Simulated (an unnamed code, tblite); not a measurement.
Two members of one family (Series ReO3X), computed with the unnamed code in the gas phase; def2 core potentials for Re, no spin–orbit coupling. The two geometries come from different levels. Binding counts from free atoms in the multiplicity of their measured ground term, without zero-point energy. Singlets are spin-restricted. Names give formal oxidation states. A dash marks a value that wasn't run or was left out as unsound. The structures are stationary points that may keep the symmetry of their start. Remarks come from the PBE and PBE0 runs and from stability tests at other levels; not every state was tested. A HOMO above zero means that the electron is unbound at that level and held by the basis, or that self-interaction error raises the level; the energy of removing that electron tells which. HOMO above LUMO (over both spins in singlets and doublets, within one spin in higher multiplets; at PBE or PBE0), or a gap under 0.15 eV within one spin, warns that the state may not be the lowest or that an electron is smeared out.

First: ReO3(CH3) (singlet, charge 0, PBE0-D4/def2-SVP geometry).

```xyz
8

Re    0.223    0.852    0.465
O     1.225    1.715   -0.599
O    -1.257    1.630    0.750
O     1.017    0.407    1.897
C    -0.241   -0.919   -0.502
H    -0.758   -0.690   -1.447
H    -0.896   -1.522    0.146
H     0.688   -1.471   -0.710
```

```tsv
level	HOMO (eV)	LUMO (eV)	gap (eV)	vertical EA (eV)	binding per atom (eV)
PBE-D4/def2-SVP	-8.00	-3.59	4.41	–	4.72
PBE-D4/def2-TZVPD	-8.08	-3.69	4.38	0.54	4.73
r2SCAN-D4/def2-TZVP	-8.42	-3.63	4.80	–	4.51
r2SCAN-D4/def2-TZVPD	-8.43	-3.64	4.79	0.64	4.51
PBE0-D4/def2-TZVPD	-9.71	-2.92	6.79	0.90	4.37
```

Metal–donor distances: 3 × O 1.70 Å, 1 × C 2.07 Å. Remarks: HOMO above zero (-1 doublet), gap within one spin near zero at PBE or PBE0 (-1 doublet).

Second: ReO3(vinyl) (singlet, charge 0, r2SCAN-D4/def2-SVP geometry).

```tsv
atom	x (Å)	y (Å)	z (Å)
Re1	0.3171	0.4213	-1.2967
O2	1.9591	0.8542	-1.5098
O3	-0.0470	-1.1269	-1.9282
O4	-0.7340	1.6373	-1.8846
C5	0.0024	0.3117	0.7262
C6	-0.4435	-0.7945	1.3474
H7	0.2158	1.2224	1.3054
H8	-0.6678	-1.7201	0.8070
H9	-0.6022	-0.8055	2.4333
```

Question: Estimate how these quantities change from the first to the second (second minus first).

Answer: 
```
               level  Δ HOMO (eV)  Δ LUMO (eV)  Δ gap (eV)  Δ vertical EA (eV)  Δ binding per atom (eV)
     PBE-D4/def2-SVP         0.13        -0.38       -0.52                   –                     0.24
   PBE-D4/def2-TZVPD         0.14        -0.39       -0.53                0.75                     0.22
 r2SCAN-D4/def2-TZVP         0.24        -0.41       -0.65                   –                     0.20
r2SCAN-D4/def2-TZVPD         0.24        -0.41       -0.65                0.74                     0.20
  PBE0-D4/def2-TZVPD         0.57        -0.44       -1.02                0.61                     0.23
```

Metal–donor distances: 3 × O 1.71 Å, 1 × C 2.05 Å. The relaxed triplet lies at 2.08 eV (r2SCAN-D4/def2-TZVP) to 2.31 eV (PBE-D4/def2-TZVP) from the singlet. Remarks: HOMO above zero (-1 doublet).

Run times: 39 timed runs behind this (inputs of 8 to 9 atoms) took up to 27 s of wall time each (median 2.7 s), on 1 to 4 threads of Arm Neoverse V1 or Intel Xeon 6975P-C. For example: PBE-D4/def2-SVP single point in the unnamed code (2 runs, 8 to 9 atoms), 0.6 to 1 s each on 4 threads; PBE-D4/def2-TZVPD single point in the unnamed code (4 runs, 8 to 9 atoms), 1.4 to 14 s each on 4 threads; PBE0-D4/def2-TZVP single point in the unnamed code (4 runs, 8 to 9 atoms), 1.5 to 9.5 s each on 4 threads; r2SCAN-D4/def2-TZVPD single point in the unnamed code (4 runs, 8 to 9 atoms), 2.5 to 27 s each on 4 threads; r2SCAN-D4/def2-TZVP single point in the unnamed code (6 runs, 8 to 9 atoms), 1.7 to 24 s each on 4 threads; PBE0-D4/def2-SVP relaxation in the unnamed code (8 atoms), 14 s on 4 threads. The times give a sense of scale, and aren't a controlled comparison. The hosts were shared, and the unnamed code was a development build.
